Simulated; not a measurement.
Input:

Input:
```yaml
crystal:
  periodic: [false, false, false]
  atoms:
    - {symbol: Cd, position_ang: [-0.00000000, -0.00000000, -0.62747336]}
    - {symbol: Cl, position_ang: [0.00000000, 0.00000000, 1.77168950]}
basis:
  gaussian:
    orbitals: def2-TZVPD
hamiltonian:
  xc: {name: r2SCAN0}
magnetization: {spin_polarized: true, initial_magnetization: 1}
output: {forces: true}
```

### Question
Predict the final energy.

### Answer
-627.98993 Eh (r2SCAN0/def2-TZVPD). The basis has 86 functions.

The spin state was set by rule; other spins were not relaxed.
